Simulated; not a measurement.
Species: Tc3+. Configuration: [Kr] 4d3 5s1 (not the ground configuration). Calculated with a radial shooting solver on a logarithmic mesh with Libxc functionals: scalar-relativistic Kohn-Sham, PBE, spin-polarised, spherical densities, point nucleus; open shells are filled with parallel spins first (spin-orbit coupling, left out, can overturn this in heavy ions).

Unscreened Slater integrals over Kohn-Sham orbitals (cm^-1). They are taken over the spin-up orbitals.

| integral | value |
|---|---|
| F0(5s,5s) | 78183 |
| F0(5s,4d) | 92585 |
| G2(5s,4d) | 17337 |
| F0(5s,4p) | 96449 |
| G1(5s,4p) | 8066.8 |
| F0(5s,4s) | 97628 |
| G0(5s,4s) | 5359.8 |
| F0(4d,4d) | 134830 |
| F2(4d,4d) | 68577 |
| F4(4d,4d) | 45185 |
| F0(4d,4p) | 149940 |
| F2(4d,4p) | 74732 |
| G1(4d,4p) | 93620 |
| G3(4d,4p) | 57468 |
| F0(4d,4s) | 154760 |
| G2(4d,4s) | 68320 |
| F0(4p,4p) | 171890 |
| F2(4p,4p) | 90727 |
| F0(4p,4s) | 179450 |
| G1(4p,4s) | 122080 |
| F0(4s,4s) | 188280 |

Derived for the open shells (J is the average intra-shell exchange parameter used in DFT+U). 4d: Racah B = F2/49 - 5 F4/441 = 887.2 cm^-1, C = 35 F4/441 = 3586 cm^-1, C/B = 4.04, F4/F2 = 0.659, J = (F2 + F4)/14 = 8126 cm^-1.

Time and hardware: the calculation behind this needed 0.3 s of wall time on one thread (processor not recorded).
